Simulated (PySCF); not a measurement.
# Quadrupole couplings in `N#[N]->[W](<-[C-]#[O+])(<-[C-]#[O+])(<-[C-]#[O+])(<-[N]#N)<-[N]#N`, C3N6O3W

Geometry (Å), atoms numbered from 1 in this order:
```xyz
13

W    -0.016   -0.023   -0.017
N    -0.006   -0.004    2.120
N    -0.009    0.001    3.229
C    -0.015   -0.028   -2.029
O    -0.024   -0.041   -3.178
N     2.121    0.014    0.035
N     3.230    0.029    0.058
C    -2.027   -0.047   -0.056
O    -3.175   -0.071   -0.090
N     0.008    2.113    0.027
N     0.014    3.222    0.046
C    -0.028   -2.035   -0.047
O    -0.045   -3.182   -0.075
```

Level of theory for the field gradients with picture change: PBE0/pcSseg-1 (x2c-TZVPall-2c with s functions decontracted on W), two-component X2C with spin–orbit coupling (screened-nuclear two-electron part), no solvent, finite nuclei, PBE0-D3(BJ)/def2-SVP geometry (PySCF 2.14.0).

Quadrupole moments (barn): 17O -0.02558, 14N 0.02044.

Q: Give Vzz, the asymmetry η and eQq/h.

A: 
```csv
nucleus,atoms,Vzz (au),η,eQq/h (MHz)
17O,O5/O9/O13,-0.159,0.10,0.95
14N,N2/N6/N10,-0.785,0.00,-3.77
14N,N3/N7/N11,-0.960,0.01,-4.61
```

Q: What do the heavy atoms' gradients become without picture change?

A: 
| atoms | with picture change | without |
| --- | --- | --- |
| W1 | 0.202 | 0.138 |

Vzz in au. Without picture change the untransformed operator acts on decoupled orbitals, whose amplitude near the nucleus is too large, though p and d parts of opposite sign can make the total fall.

Time and hardware: the PySCF run behind this (13 atoms in its input) took 19 min (wall time) on one thread of Arm Neoverse V1, with a peak memory of 2.6 GiB. The host was shared with other jobs, which can slow a run.
